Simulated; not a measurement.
Several starts with the same atoms were relaxed. WH6. Multiplicity 1 throughout.

Calculation: CCSD(T)/def2-TZVP with def2 ECPs, restricted, no frozen orbitals.

```tsv
	start	first stationary point	final structure	point group	ΔE (kcal/mol)
A	pentagonal pyramidal	minimum	same bonds, six-coordinate with largest angles of 120° and 120°	C5v	0.0
B	trigonal prismatic	saddle of order 3 (D3h; trigonal prismatic; against the end: H–W 1.73 against 1.67/1.71 Å; sorted bond angles differing by up to 27°)	same bonds, six-coordinate with largest angles of 120° and 120°; against A: sorted bond angles differing by up to 46°	C3v	0.1
C	octahedral	saddle of order 6 (Oh; octahedral; against the end: H–W 1.80 against 1.68/1.74 Å; sorted bond angles differing by up to 60°)	same bonds, six-coordinate with largest angles of 120° and 120°	C5v	0.0
```

A symmetric start tends to keep its symmetry and may stop on a saddle point; such points were followed down their imaginary modes. ΔE is the electronic energy of the final structure above the lowest one found. Bonds are judged by distance (1.2 times the sum of covalent radii, 1.32 for bridging hydrogen, 1.5 where pieces are held stiffly; atoms across a flat four-ring of two O, N, S or halogen bridges, and doubly bridged s-block atoms, are not joined). A few starts can't show that the lowest structure is among them.
Frozen orbitals beyond the core potentials: 0. Spin–orbit coupling is left out, which matters for heavy atoms.
